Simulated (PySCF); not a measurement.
All of these have the formula C6H12Si. Method used: PySCF 2.14.0, density-fitted response routines, TDDFT PBE0/def2-SVPD, vertical, gas phase, core orbitals frozen in the response. Geometries: GFN2-xTB; one conformer of each isolated species. Triplets are in the Tamm–Dancoff approximation.

Problem. Rank by computed lowest triplet energy, highest first.
A. `CCCC#CC[SiH3]`
B. `C1(C2CC2)C[SiH2]C1`
C. `CC#C[Si](C)(C)C`
D. `C[Si]1(C)CC=CC1`

Solution. B (6.19 eV), A (5.36 eV), C (5.05 eV), D (4.44 eV).

| SMILES | T1 (eV) | S1 (eV) | α (au) | HOMO (eV) | first f ≥ 0.01 (nm) | LUMO (eV) | S1 mainly |
| --- | --- | --- | --- | --- | --- | --- | --- |
| C1CC1C1C[SiH2]C1 | 6.19 | 6.83 | 94.0 | -7.72 | 182 | 0.34 | H→L (94%) |
| CCCC#CC[SiH3] | 5.36 | 6.24 | 100.3 | -6.95 | 188 | 0.40 | H→L (95%) |
| CC#C[Si](C)(C)C | 5.05 | 6.15 | 100.0 | -7.39 | 180 | 0.57 | H-1/H→L+1/L+2 (≥82%) |
| C[Si]1(C)CC=CC1 | 4.44 | 6.49 | 93.4 | -6.87 | 178 | 0.60 | H→L (82%) |

H and L stand for HOMO and LUMO. A slash joins orbitals within 0.01 eV of each other, whose weights are summed (≥ marks a lower bound).

Without π bonds the low states may be Rydberg-like; a valence basis with one diffuse set may place them up to an eV too high.

Timing: 4 timed runs behind this (TDDFT PBE0/def2-SVPD; inputs of 19 atoms) took 35 s to 2.5 min of wall time each, on one thread of various Arm Neoverse and Intel Xeon processors. The hosts were shared with other jobs, which can slow a run.
